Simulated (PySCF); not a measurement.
A mixed set of molecules.

All values: CAM-B3LYP/def2-SVPD (PySCF) at PBE0-D3(BJ)/def2-SVP geometries, gas phase, one conformer each. Core orbitals are frozen in the response; Δα² is half the sum of the squared differences of the principal polarisabilities. Atoms past krypton carry effective core potentials. The calculation is non-relativistic apart from the core potentials, for gallium too.

Question: Rank by HOMO energy, lowest first.
A. `C(/[SiH2]C)=C/[SiH2]N(C)C`
B. `C#[N]->[Mo](<-[C-]#[O+])(<-[C-]#[O+])(<-[C-]#[O+])(<-[C-]#[O+])<-[C-]#[O+]`
C. `B[C@@H]1CCCC(=C)C1`
D. `N#C[C@@H]1CC=CS1(=O)=O`
E. `CC(C)c1ccccc1`
F. `[NH]=[Mo](=[NH])([NH2])[NH2]`

Answer: D (-10.13 eV), C (-8.35 eV), E (-8.18 eV), F (-7.98 eV), A (-7.74 eV), B (-7.47 eV).

Question: Rank by mean static polarisability, lowest first.
A. `[CH3][Be][F]`
B. `c1(C(C)C)ccccc1`
C. `N([SiH2]/C=C\[SiH2]C)(C)C`
D. `ClB(CB)C`
E. `N#C[C@@H]1CC=CS1(=O)=O`
F. `C1[Si@@H](C(C)C)N[SiH2]C1`

Answer: A (4.09 Å³), D (9.85 Å³), E (12.29 Å³), B (15.47 Å³), F (17.18 Å³), C (18.15 Å³).

Question: Rank by polarisability anisotropy Δα, lowest first.
A. `[CH3:1][CH2:2][CH2:3][C@@H:4]1[CH2:5][SiH2:6][NH:7][SiH2:8]1` with C1–C2–C3–C4 -178°, C2–C3–C4–C5 -62°, C3–C4–C5–Si6 -164°, C4–C5–Si6–N7 30°, C5–Si6–N7–Si8 -10°, Si6–N7–Si8–C4 -9°
B. `[BH2:1][CH2:2][B:3]([CH3:4])[Cl:5]` with H–B1–C2–B3 103° and -75°, B1–C2–B3–C4 87°
C. `[N:1]#[C:2][C@@H:3]1[CH2:4][CH:5]=[CH:6][S:7]1(=[O:8])=[O:9]` with C2–C3–C4–C5 -92°, C3–C4–C5–C6 -18°, C5–C6–S7–O8 -92°, C2–C3–S7–C6 96°
D. Mo(NCH)(CO)5 (`C#[N]->[Mo](<-[C-]#[O+])(<-[C-]#[O+])(<-[C-]#[O+])(<-[C-]#[O+])<-[C-]#[O+]`)
E. Mo(NH)2(NH2)2, `[NH]=[Mo](=[NH])([NH2])[NH2]`
F. `[CH3:1][SiH2:2]/[CH:3]=[CH:4]\[SiH2:5][N:6]([CH3:7])[CH3:8]` with C1–Si2–C3–C4 -99°, C3–C4–Si5–N6 48°, C4–Si5–N6–C7 -144°

Answer: E (0.93 Å³), D (1.34 Å³), B (2.18 Å³), C (2.61 Å³), F (4.03 Å³), A (4.58 Å³).

All values together:

| SMILES | formula | μ (D) | HOMO (eV) | LUMO (eV) | α (Å³) | Δα (Å³) | electrons | α per electron (Å³) | ΔSCF removal energy (eV) |
| --- | --- | --- | --- | --- | --- | --- | --- | --- | --- |
| B[C@@H]1CCCC(=C)C1 | C7H13B | 0.73 | -8.35 | -0.27 | 14.24 | 4.46 | 60 | 0.237 | 9.06 |
| N#C[C@@H]1CC=CS1(=O)=O | C5H5NO2S | 6.06 | -10.13 | -0.55 | 12.29 | 2.61 | 74 | 0.166 | – |
| BCB(C)Cl | C2H7B2Cl | 1.69 | -9.85 | -0.87 | 9.85 | 2.18 | 46 | 0.214 | 10.77 |
| CCC[C@@H]1C[SiH2]N[SiH2]1 | C5H15NSi2 | 0.14 | -8.55 | 1.05 | 17.43 | 4.58 | 80 | 0.218 | 9.19 |
| C#[N]->[Mo](<-[C-]#[O+])(<-[C-]#[O+])(<-[C-]#[O+])(<-[C-]#[O+])<-[C-]#[O+] | C6HMoNO5 | 6.39 | -7.47 | -0.71 | 22.23 | 1.34 | 126 | 0.176 | 7.79 |
| [CH3][Be][F] | CH3BeF | 1.38 | -10.50 | 0.61 | 4.09 | 0.90 | 22 | 0.186 | – |
| CC[C@@H]1C[C@H]1[GaH2-][NH3+] | C5H14GaN | 4.57 | -8.05 | 0.35 | 15.08 | 3.15 | 82 | 0.184 | 8.67 |
| CC(C)[Si@@H]1CC[SiH2]N1 | C5H15NSi2 | 0.67 | -8.37 | 1.12 | 17.18 | 4.10 | 80 | 0.215 | 8.94 |
| [NH]=[Mo](=[NH])([NH2])[NH2] | H6MoN4 | 0.05 | -7.98 | 0.20 | 11.44 | 0.93 | 76 | 0.150 | 8.67 |
| C[SiH2]/C=C\[SiH2]N(C)C | C5H15NSi2 | 1.23 | -7.74 | 0.06 | 18.15 | 4.03 | 80 | 0.227 | 8.24 |
| CC(C)c1ccccc1 | C9H12 | 0.37 | -8.18 | 0.86 | 15.47 | 6.83 | 66 | 0.234 | 8.80 |

Conformers: `[BH2:1][C@@H:2]1[CH2:3][CH2:4][CH2:5][C:6](=[CH2:7])[CH2:8]1` with H–B1–C2–C3 96° and -79°, B1–C2–C3–C4 180°, C2–C3–C4–C5 56°, C3–C4–C5–C6 -53°, C4–C5–C6–C7 -126°; `[N:1]#[C:2][C@@H:3]1[CH2:4][CH:5]=[CH:6][S:7]1(=[O:8])=[O:9]` with C2–C3–C4–C5 -92°, C3–C4–C5–C6 -18°, C5–C6–S7–O8 -92°, C2–C3–S7–C6 96°; `[BH2:1][CH2:2][B:3]([CH3:4])[Cl:5]` with H–B1–C2–B3 103° and -75°, B1–C2–B3–C4 87°; `[CH3:1][CH2:2][CH2:3][C@@H:4]1[CH2:5][SiH2:6][NH:7][SiH2:8]1` with C1–C2–C3–C4 -178°, C2–C3–C4–C5 -62°, C3–C4–C5–Si6 -164°, C4–C5–Si6–N7 30°, C5–Si6–N7–Si8 -10°, Si6–N7–Si8–C4 -9°; `[CH3:1][CH2:2][C@@H:3]1[CH2:4][C@H:5]1[GaH2-:6][NH3+:7]` with C1–C2–C3–C4 152°, C4–C5–Ga6–N7 132°; `[CH3:1][CH:2]([CH3:3])[Si@@H:4]1[CH2:5][CH2:6][SiH2:7][NH:8]1` with C1–C2–Si4–C5 -67°, C2–Si4–C5–C6 -147°, Si4–C5–C6–Si7 36°, C5–C6–Si7–N8 -28°, C6–Si7–N8–Si4 10°; `[NH]=[Mo](=[NH])([NH2])[NH2]` (singlet state); `[CH3:1][SiH2:2]/[CH:3]=[CH:4]\[SiH2:5][N:6]([CH3:7])[CH3:8]` with C1–Si2–C3–C4 -99°, C3–C4–Si5–N6 48°, C4–Si5–N6–C7 -144°; `[CH3:1][CH:2]([CH3:3])[c:4]1[cH:5][cH:6][cH:7][cH:8][cH:9]1` with C1–C2–C4–C5 -63°.

A dash marks a removal energy that wasn't run or isn't settled.

Q: By how much does the ΔSCF value exceed −ε(HOMO) over the species that have both?

A: By 0.32 to 0.92 eV, 0.62 eV on average, over 9 species.

Run times: 11 timed runs behind this (TDDFT CAM-B3LYP/def2-SVPD; inputs of 6 to 23 atoms) took 3.1 s to 26 min of wall time each (median 4 min), on one thread of various AMD EPYC, Arm Neoverse and Intel Xeon processors (where recorded). Some hosts were shared with other jobs, which can slow a run.
